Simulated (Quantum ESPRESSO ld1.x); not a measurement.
Values are calculated unless marked as measured or tabulated.
Q: All-electron atom: At4+ in [Hg] 6p1 (the NIST ground configuration). Level of theory: scalar-relativistic Kohn-Sham, revPBE, spin-unpolarised, spherical densities, point nucleus (ld1.x of Quantum ESPRESSO 7.5). Some entries of the table are withheld. Estimate them.

| orbital | occ. | eigenvalue (eV) | r(max) (bohr) |
|---|---|---|---|
| 1s | 2 | -95989.9 | 0.009290 |
| 2s | 2 | -17436.7 | 0.05429 |
| 2p | 6 | -14829.8 | 0.04556 |
| 3s | 2 | -4286.50 | 0.1532 |
| 3p | 6 | -3547.22 | 0.1542 |
| 3d | 10 | -2829.46 | (1) |
| 4s | 2 | -1042.09 | 0.3433 |
| 4p | 6 | -800.076 | 0.3636 |
| 4d | 10 | -531.107 | 0.3684 |
| 4f | 14 | -236.867 | 0.3276 |
| 5s | 2 | -228.631 | 0.7358 |
| 5p | 6 | -158.871 | 0.8195 |
| 5d | 10 | -81.2990 | 0.9629 |
| 6s | 2 | -57.7633 | 1.657 |
| 6p | 1 | (2) | 1.975 |
| 6d | 0 | -25.3969 | 2.713 |
| 7s | 0 | -24.6120 | 3.566 |
| 5f | 0 | -22.3785 | 1.827 |
| 7p | 0 | -19.5485 | 4.193 |

A: 
(1) 3d r(max) (bohr): 0.1257
(2) 6p eigenvalue (eV): -41.9054

Timing: the calculation behind this took 1.7 s (wall time) on one thread (processor not recorded).
